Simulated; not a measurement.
Cu(PH3)(NCS) (CH₃CuNPS), relaxed as a singlet with RKS PBE-D4/def2-SVP, starting from the GFN2-xTB geometry. Force threshold 0.02 eV/Å.

The relaxation made no stability test and no search for a lower SCF solution.

Start:

| atom | x (Å) | y (Å) | z (Å) |
| --- | --- | --- | --- |
| Cu1 | 0.104 | 0.179 | 0.004 |
| P2 | -0.961 | -1.755 | -0.081 |
| H3 | -0.336 | -2.891 | -0.556 |
| H4 | -2.112 | -1.901 | -0.831 |
| H5 | -1.465 | -2.338 | 1.066 |
| N6 | 0.965 | 1.751 | 0.080 |
| C7 | 1.528 | 2.790 | 0.128 |
| S8 | 2.276 | 4.165 | 0.191 |

**Question.** Estimate the energy that the relaxation releases and the steps that it takes.

**Answer.** 16.7 kJ/mol, in 5 steps; 4.9 s on 4 threads of Arm Neoverse V2 on a shared host. No frequencies were taken in this run, so the end may be a saddle point.

**Question.** Does the start keep its bonding?

**Answer.** By distances, no bond broke or formed. The bond that changes most is Cu1–P2, from 2.21 to 2.15 Å (atoms count from 1).

**Question.** Predict the relaxed structure.

**Answer.** 
```xyz
8

Cu    0.079    0.140    0.006
P    -0.954   -1.742   -0.079
H    -0.274   -2.898   -0.579
H    -2.143   -1.857   -0.869
H    -1.463   -2.321    1.127
N     0.946    1.719    0.079
C     1.521    2.776    0.126
S     2.288    4.183    0.190
```
Bond lengths: 1 × Cu–P 2.15 Å; 1 × C–S 1.60 Å; 1 × C–N 1.20 Å; 1 × Cu–N 1.80 Å; 3 × H–P 1.43 Å.
